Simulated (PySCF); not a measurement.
The aim was a calculation of H8Al2N2, singlet, geometry from GFN2-xTB (such geometries of metal compounds can be far from the true shape) with WB97X/6-31G* run with PySCF.

PySCF was given this input:
```python
from pyscf import gto, scf, dft

mol = gto.M(
    atom='''
Al    1.39926177   -0.05588989   -0.08918083
Al   -1.40132529    0.05348279   -0.04937024
N     0.05447856    1.37220537    0.06255036
H     0.07705275    2.17773218   -0.56245026
H     0.08317259    1.76213278    1.00985407
H     2.24037918   -0.06512622    1.21421732
H     2.02011384   -0.10534525   -1.50230622
N    -0.05188243   -1.36917698    0.11176156
H    -0.09263722   -2.19591149   -0.48393796
H    -0.05215934   -1.72595576    1.07246957
H    -2.20327031    0.10841378    1.27738418
H    -2.06399861    0.05415358   -1.44425021
''',
    basis='6-31g*',
    verbose=3,
)

mf = dft.RKS(mol)
mf.xc = 'wb97x'
mf.omega = 0
mf.kernel()
```

Output, abridged:

```
converged SCF energy = -637.619223185765
```

Diagnose this run.

mf.omega = 0 was set on a range-separated functional. The run ends without an error, but with the wrong result: -637.61922 Eh against -599.21857 Eh for the correct input (-38.40 Eh). Mend: drop the line.
```diff
 mf.xc = 'wb97x'
-mf.omega = 0
 mf.kernel()
```
